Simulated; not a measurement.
Results of a calculation; reference values are marked as such.
Ba+, configuration [Xe] 6s1 (the NIST ground configuration).

Level of theory: scalar-relativistic Kohn-Sham, LDA (Slater exchange, Perdew-Wang correlation), spin-polarised, spherical densities, finite nucleus; open shells are filled with parallel spins first (spin-orbit coupling, left out, can overturn this in heavy ions); Fermi nuclear charge, rms radius 4.8378 fm (a radial shooting solver on a logarithmic mesh with Libxc functionals).

Energy parts (hartree):
part                       energy
total                  -8128.7808
kinetic                 8578.4364
electron-nucleus      -19663.0359
Hartree                 3146.8523
exchange-correlation    -191.0336

Orbitals (lengths in bohr, moments of r in powers of bohr; r(90%) holds 90 % of the orbital's charge):
orbital  occ.  eigenvalue (hartree)      <r^4>      <r^2>  r(90%)
1s up       1             -1367.915  2.080e-06  0.0008899  0.0461
1s down     1             -1367.915  2.080e-06  0.0008899  0.0461
2s up       1             -216.4357  0.0003476    0.01423   0.170
2s down     1             -216.4354  0.0003476    0.01423   0.170
2p up       3             -194.2192  0.0002527    0.01130   0.157
2p down     3             -194.2190  0.0002527    0.01130   0.157
3s up       1             -45.83663    0.01446    0.09768   0.429
3s down     1             -45.83631    0.01446    0.09768   0.429
3p up       3             -38.71154    0.01511    0.09767   0.435
3p down     3             -38.71122    0.01511    0.09766   0.435
3d up       5             -28.32960    0.01276    0.08399   0.418
3d down     5             -28.32929    0.01276    0.08399   0.418
4s up       1              -9.15129     0.3847     0.5132   0.970
4s down     1              -9.15066     0.3847     0.5132   0.970
4p up       3              -6.85015     0.5118     0.5833    1.04
4p down     3              -6.84944     0.5116     0.5832    1.04
4d up       5              -3.50718     0.9166     0.7457    1.21
4d down     5              -3.50628     0.9161     0.7456    1.21
5s up       1              -1.45325      13.39      3.004    2.36
5s down     1              -1.45088      13.26      2.994    2.35
5p up       3              -0.90110      26.94      4.167    2.81
5p down     3              -0.89701      26.17      4.120    2.79
6s up       1              -0.29631      591.8      20.20    6.09
6s down     0              -0.27255      630.1      20.64    6.20

The highest occupied level is 6s up at -8.063 eV. For comparison, the ionisation energy in NIST's Atomic Spectra Database is 10.004 eV (measured). In exact Kohn-Sham theory the highest level is minus the ionisation energy, but local and semilocal functionals leave it too shallow, through self-interaction and a potential that decays too fast; potentials with the right tail come closer. Spin moment in Bohr magnetons: 1. Summed over all electrons, <r^2> = 64.76 bohr^2, which gives a Langevin (diamagnetic) susceptibility term of -51.3 x 10^-6 cm^3/mol.

The calculation behind this took 0.2 s of wall time on one thread (processor not recorded).
